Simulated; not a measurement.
## Appearance energy of a fragment ion: C2H7NZn → ZnH+ + C2H6N + e⁻

Species: C2H7NZn `C[N](C)[ZnH]`, singlet; ZnH+, singlet; C2H6N `C[N]C`, doublet. 

Shapes, held fixed at every level: PBE0-D4/def2-TZVP. Programs: an electronic-structure code. Electronic energies: no zero-point or thermal term.

Q: Estimate ΔE of this reaction.

A: wB97X-V/def2-TZVPP gives ΔE = +10.87 eV; the levels span +8.89 to +11.65. The median of the levels is +10.78. No measured value is set beside it here. Open shells run unrestricted. Relativity is left out for Zn. The onset seen in experiment also holds zero-point changes and kinetic shifts. Core time is wall time times threads, on shared x86 and Arm servers, and rough.

```tsv
level	kind	ΔE (eV)	core time (sum over the molecules)
HF/def2-SVP	Hartree–Fock	+8.96	–
HF/def2-TZVPP	Hartree–Fock	+8.89	–
SPW92/def2-TZVPP	LDA	+11.65	7.6 s
PBE-D4/def2-TZVPP	GGA	+10.90	15 s
BHLYP-D4/def2-TZVPP	global hybrid	+10.54	17 s
r2SCAN0-D4/def2-TZVPP	global hybrid	+10.75	24 s
wB97M-V/def2-TZVPP	range-separated hybrid	+10.82	57 s
wB97X-V/def2-TZVPP	range-separated hybrid	+10.87	42 s
```

Cost: 27 timed runs behind this (inputs of 2 to 11 atoms) needed 0.4 s to 2.2 min of wall time each (median 2.6 s), on 2 to 4 threads of AMD EPYC 7R13 or Arm Neoverse V2 (where recorded). Some hosts were shared, so the times are rough. The program was a development build.
